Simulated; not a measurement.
Program: an electronic-structure code.

Input file:

```yaml
crystal:
  periodic: [false, false, false]
  atoms:
    - { symbol: C, position_ang: [-1.514175, 0.739612, 2.051969] }
    - { symbol: S, position_ang: [0.275697, 0.82142, 1.657509] }
    - { symbol: Si, position_ang: [0.127976, 0.241995, -0.403267] }
    - { symbol: C, position_ang: [-0.477356, -1.546239, -0.572154] }
    - { symbol: Si, position_ang: [2.142166, 0.503898, -1.395681] }
    - { symbol: H, position_ang: [-1.651557, 1.069528, 3.100738] }
    - { symbol: H, position_ang: [-1.92704, -0.288337, 1.967008] }
    - { symbol: H, position_ang: [-2.123749, 1.40559, 1.404064] }
    - { symbol: H, position_ang: [-0.874371, 1.084433, -1.06037] }
    - { symbol: H, position_ang: [-0.57435, -1.827919, -1.636907] }
    - { symbol: H, position_ang: [0.220891, -2.259286, -0.098195] }
    - { symbol: H, position_ang: [-1.467359, -1.683118, -0.100862] }
    - { symbol: H, position_ang: [2.585729, 1.890539, -1.332958] }
    - { symbol: H, position_ang: [3.156981, -0.320112, -0.752003] }
    - { symbol: H, position_ang: [2.078617, 0.117197, -2.799592] }
basis:
  gaussian: { orbitals: STO-3G }
hamiltonian:
  xc: revpbe
  dispersion: d4
neb:
  order_check: false
  images: 7
  f_tol: 0.05
  max_iterations: 8
  spring: 20.0
  final_atoms:
    - { symbol: C, position_ang: [-1.63284476, 0.78629863, 1.88815819] }
    - { symbol: S, position_ang: [0.0903919, 0.73890936, 1.2074862] }
    - { symbol: Si, position_ang: [-0.42418511, 0.22366638, -1.09062456] }
    - { symbol: C, position_ang: [-0.36246346, -1.67799589, -0.67363035] }
    - { symbol: Si, position_ang: [1.85170801, 0.3816639, -1.5445188] }
    - { symbol: H, position_ang: [-1.66174284, 1.36685856, 2.83120965] }
    - { symbol: H, position_ang: [-1.93344093, -0.25935726, 2.09137082] }
    - { symbol: H, position_ang: [-2.32773634, 1.22418268, 1.14281068] }
    - { symbol: H, position_ang: [0.18657, 2.10574829, 1.0557619] }
    - { symbol: H, position_ang: [-0.29938746, -2.25384557, -1.61743705] }
    - { symbol: H, position_ang: [0.4907838, -2.00697763, -0.04969919] }
    - { symbol: H, position_ang: [-1.28592102, -2.02123072, -0.16699061] }
    - { symbol: H, position_ang: [2.37490138, 1.73308666, -1.33416018] }
    - { symbol: H, position_ang: [2.75228946, -0.47549806, -0.76861453] }
    - { symbol: H, position_ang: [2.15917737, 0.08369167, -2.94182316] }
  initial_path: idpp
  relax_end_points: true
```

Launched with:

```bash
$ dft run input.yaml --threads 1 --pin off --max-ram 2048MiB --backend cpu --events-out ev --progress --plain --runs-dir out
```

**Question.** What happens when this is run?

**Answer.** The program refused the input.

```
Error: invalid value for `basis.gaussian`: such a run doesn't read neb.relax_end_points; remove what it names
```

The revPBE-D4/STO-3G path search behind this (15 atoms in its input) lasted 0.03 s of wall time on one thread of Intel Xeon 6975P-C (Granite Rapids). The host was shared, and the program was a development build.
